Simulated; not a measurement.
Input (RPA@PBE/cc-pVTZ):

Input:
```yaml
crystal:
  periodic: [false, false, false]
  atoms:
    - {symbol: C, position_ang: [2.24262763, -0.00566667, 0.73043253]}
    - {symbol: C, position_ang: [1.09815362, -0.01679989, 0.05629366]}
    - {symbol: C, position_ang: [0.40367906, -1.29785959, -0.34622760]}
    - {symbol: C, position_ang: [-1.05031003, -1.27317105, -0.00696194]}
    - {symbol: C, position_ang: [-1.82999724, -0.02875553, -0.24675906]}
    - {symbol: C, position_ang: [-1.07008264, 1.22262835, 0.21737168]}
    - {symbol: C, position_ang: [0.36222219, 1.23479356, -0.33441142]}
    - {symbol: H, position_ang: [2.72315958, 0.92347931, 1.01274829]}
    - {symbol: H, position_ang: [2.73995314, -0.92335144, 1.02060320]}
    - {symbol: H, position_ang: [0.90007446, -2.16115611, 0.09976550]}
    - {symbol: H, position_ang: [0.51957306, -1.41040172, -1.44130895]}
    - {symbol: H, position_ang: [-1.56370876, -2.20647070, 0.18403412]}
    - {symbol: H, position_ang: [-2.03422368, 0.08031547, -1.32706362]}
    - {symbol: H, position_ang: [-2.80761766, -0.08498999, 0.23696869]}
    - {symbol: H, position_ang: [-1.02898070, 1.23544722, 1.30984975]}
    - {symbol: H, position_ang: [-1.60173557, 2.12306750, -0.09890164]}
    - {symbol: H, position_ang: [0.31361398, 1.29644264, -1.42940643]}
    - {symbol: H, position_ang: [0.90213684, 2.11660286, 0.01428380]}
basis:
  gaussian:
    orbitals: cc-pVTZ
hamiltonian:
  xc: pbe
magnetization: {spin_polarized: true, initial_magnetization: 1}
correlation: {method: rpa, electrons: outside_noble_gas}
```

Output:

```
Functional definition: PBE
integrals: 1.57 GiB planned
2066 factors; integrals over basis functions are off by at most 1.0e-3 eV
0.51 GiB of the device are held for the grids
2.45 GiB of device memory are held for the factors and their scratch space
mean field: 3.21 GiB planned
mean field evaluation 1: about -7409.0574 eV, gradient 6.3e1 eV
mean field evaluation 2: about -7409.0382 eV, gradient 6.3e1 eV
mean field evaluation 4: about -7426.7109 eV, gradient 2.1e1 eV
mean field evaluation 8: about -7428.7996 eV, gradient 7.5e-1 eV
mean field evaluation 16: about -7428.8006 eV, gradient 1.2e-3 eV
mean field -7428.80061648 eV, -273.0033872337 hartree, gradient 9.9e-6 eV, S^2 0.753691; 0 other end points of the search recorded, 0 dependent functions left out
7 core orbitals not correlated
reference -7386.54146102 eV, -271.4503919149 hartree; 20, 19 occupied and 337, 338 virtual orbitals, 2066 factors
Total energy: -7438.62221370 eV, -273.3643242744 hartree
```

It need not be the lowest isomer of its formula.
